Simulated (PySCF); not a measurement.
Gas-phase reaction: CH2FCF3 + 2 C2F5 ⇌ 2 C2HF3 + 2 CF4

Energies from PySCF, thermal terms from the rigid-rotor harmonic-oscillator model, ideal gas at 1 bar. † marks an energy on the PBE0/def2-TZVP geometry and frequencies; other levels use their own. 6-31G* has spherical d functions here. Open shells (unrestricted): C2F5 (multiplicity 2); the rest are closed-shell singlets. B3LYP is the form with VWN-RPA correlation. C2F5: computed as isolated molecules; such fragments, hydroxides, amides, oligomers or adducts are transient or little studied in the gas.

LDA/def2-TZVP† gives ΔH°(298 K) = -149 kJ.

Task: What do PBE0/def2-SVP†, r2SCAN/def2-TZVP†, B3LYP/6-31G* give?

Result: PBE0/def2-SVP†: -132 kJ; r2SCAN/def2-TZVP†: -115 kJ; B3LYP/6-31G*: -142 kJ. For scale, ΔH°(298 K) is -149 kJ at this level, -152 kJ at ωB97M-V/def2-TZVP†, and runs from -174 to -49 kJ over the 18 levels computed.
